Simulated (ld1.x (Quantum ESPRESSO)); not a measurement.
Pseudopotential generation for Fe: TM, PBE, fully relativistic.

ld1.x (Quantum ESPRESSO) 7.5 input, shortened:

```
&input
   title='Fe', zed=26., rel=2, dft='PBE', iswitch=3,
   config='[Ar] 3d6 4s2 4p0', rel_dist='average'
 /
 &inputp
   pseudotype=2, tm=.true., lloc=2,
   nlcc=.true., new_core_ps=.true.
 /
3
4S  1  0   2.00   0.00  2.00  2.00  0.0
4P  2  1   0.00   0.00  2.70  2.70  0.0
3D  3  2   6.00   0.00  0.95  0.95  0.0
 &test
   configts(1)='3d6 4s2 4p0'
 /
```

Open shells are filled in proportion to 2j + 1 (rel_dist='average').

All-electron outer shells of the reference configuration (PBE, scalar-relativistic, ld1.x):

| shell | level (eV) | outermost node (bohr) | outermost maximum (bohr) |
| --- | --- | --- | --- |
| 3s | -94.02 | 0.33 | 0.70 |
| 3p | -60.04 | 0.30 | 0.72 |
| 3d | -7.50 | – | 0.71 |
| 4s | -5.29 | 1.00 | 2.41 |
| 4p | -1.33 | 1.10 | 3.33 |

**Question.** Does the generator finish with these settings?

**Answer.** Yes, a potential is produced.

**Question.** Estimate the cutoffs (Ry, on a coarse ladder) from which the occupation-weighted sum of valence levels, in a spherical-Bessel basis at the reference potential, stays within 10 and 1 mRy of its value at 400 Ry.

**Answer.** 200 Ry and 260 Ry.

**Question.** What does a ghost test show?

**Answer.** Ghost states, extra bound levels that the all-electron valence spectrum of the same l lacks: s at -455.6 eV, p3/2 at -195.8 eV, p1/2 at -194.1 eV. A true bound ghost makes a file unfit for plane-wave use.

**Question.** Which valence shell sets the plane-wave cutoff?

**Answer.** 3d: its level needs 230 Ry to come within 1 mRy, against 18 Ry for 4s.

**Question.** Tests: 3d6 4s1 4p0; 3d6 4s0 4p0; 3d5 4s0 4p0; 3d7 4s1 4p0; 3d6 4s1 4p1; 3d4 4s0 4p0; 3d6.5 4s1.5 4p0. Which has the largest error in its energy relative to the reference configuration, and how large is it?

**Answer.** 3d4 4s0 4p0, with -1200 meV (all-electron minus pseudo) on +112.24 eV.

The calculation behind this needed 3.9 s (wall time) on one thread (processor not recorded).
